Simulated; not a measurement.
Cr3+, 21 electrons, occupied as [Ne] 3s1.5 3p6 3d3.5 (fractional occupations, a model configuration).

Calculated with a radial shooting solver on a logarithmic mesh with Libxc functionals: non-relativistic Kohn-Sham, MS2 meta-GGA, spin-polarised, spherical densities, point nucleus; open shells are filled with parallel spins first; meta-GGA in the generalised Kohn-Sham scheme.

Energy parts (hartree):
total: -1041.00795
kinetic: 1040.18557
electron-nucleus: -2443.01233
Hartree: 409.23300
exchange-correlation: -47.41418

Orbitals (lengths in bohr, moments of r in powers of bohr; <r^-3> diverges for s and p1/2; r(max) is where P^2 peaks):
orbital	occ.	eigenvalue (hartree)	r(max)	<r>	<r^-3>	<r^2>
1s up	1	-216.4507	0.04224	0.06413	-	0.005517
1s down	1	-216.4410	0.04224	0.06413	-	0.005517
2s up	1	-25.96389	0.2453	0.2950	-	0.1028
2s down	1	-25.90998	0.2452	0.2944	-	0.1023
2p up	3	-22.18403	0.1993	0.2611	349.7	0.08382
2p down	3	-22.12962	0.1991	0.2605	350.9	0.08336
3s up	1	-4.28245	0.7791	0.8902	-	0.9094
3s down	0.5	-4.07614	0.7813	0.8972	-	0.9246
3p up	3	-3.20649	0.7943	0.9352	43.28	1.022
3p down	3	-2.99806	0.7971	0.9455	42.14	1.047
3d up	3.5	-1.52356	0.7885	1.082	4.047	1.453
3d down	0	-1.31894	0.7971	1.130	3.850	1.603
4s up	0	-1.06724	2.180	2.422	-	6.587
4p up	0	-0.83621	2.460	2.741	5.412	8.471

The highest occupied level is 3d up at -41.458 eV. The electron density at the nucleus is 9304 e/bohr^3. Virial ratio -V/T = 2.00079. Summed over all electrons, <r^2> = 13.38 bohr^2, which gives a Langevin (diamagnetic) susceptibility term of -10.6 x 10^-6 cm^3/mol. The spin density at the nucleus is 26.27 e/bohr^3 (1s 0.24, 2s -1.35, 3s 27.38), a Fermi contact field of 1.38e+03 T.

Run time: the run behind this needed 0.11 s (wall time) on one thread (processor not recorded).
